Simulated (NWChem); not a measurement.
|  | SMILES | formula | geometry optimised at |
|---|---|---|---|
| A | CC(F)(F)Cl | C2H3ClF2 | PBE0/def2-SVP |
| B | CC(C)(C)C#N | C5H9N | PBE0/def2-SVP |
| C | FC(F)(Br)Br | CBr2F2 | PBE0/def2-SVP |
| D | Cl[SiH2]Cl | SiH2Cl2 | PBE0/def2-SVP |

Problem. Rank by dipole moment, lowest first, as NWChem gives it at B3LYP/STO-3G.

Solution. C (0.90 D), A (2.30 D), D (2.63 D), B (3.21 D)
